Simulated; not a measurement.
The numbers below are computed, except where a source is named.
Q: Og I, 118 electrons, occupied as [Rn] 5f14 6d10 7s2 7p6 (a chosen configuration; the ground configuration is not known). Code: a radial shooting solver on a logarithmic mesh with Libxc functionals. Model: scalar-relativistic Kohn-Sham, PBE, spin-polarised, spherical densities, finite nucleus; Fermi nuclear charge, rms radius 6.14 fm (estimated from 0.836 A^(1/3) + 0.57 fm). Some entries of the table are withheld. Estimate them.

orbital,occ.,eigenvalue (eV),<1/r> (bohr^-1)
1s,2,-222692.7,217.3
2s,2,-46626.87,51.20
2p,6,-33537.95,(1)
3s,2,-12673.04,17.90
3p,6,-9208.191,13.26
3d,10,-7340.732,11.78
4s,2,-3733.138,7.769
4p,6,(2),6.068
4d,10,-1906.631,(3)
4f,14,-1279.417,5.008
5s,2,-1032.896,3.700
5p,6,-655.5230,2.938
5d,10,(4),2.519
6s,2,(5),1.741
5f,14,-154.9131,2.113
6p,6,(6),1.332
6d,10,-36.0949,0.9999
7s,2,-27.7672,0.7268
7p,6,-7.1140,0.4688

A: 
(1) 2p <1/r> (bohr^-1): 33.78
(2) 4p eigenvalue (eV): -2615.082
(3) 4d <1/r> (bohr^-1): 5.389
(4) 5d eigenvalue (eV): -391.8149
(5) 6s eigenvalue (eV): -221.7254
(6) 6p eigenvalue (eV): -111.9778

The run behind this took 0.42 s of wall time on one thread of Intel Xeon Platinum 8488C. The host was shared, so the time is rough.
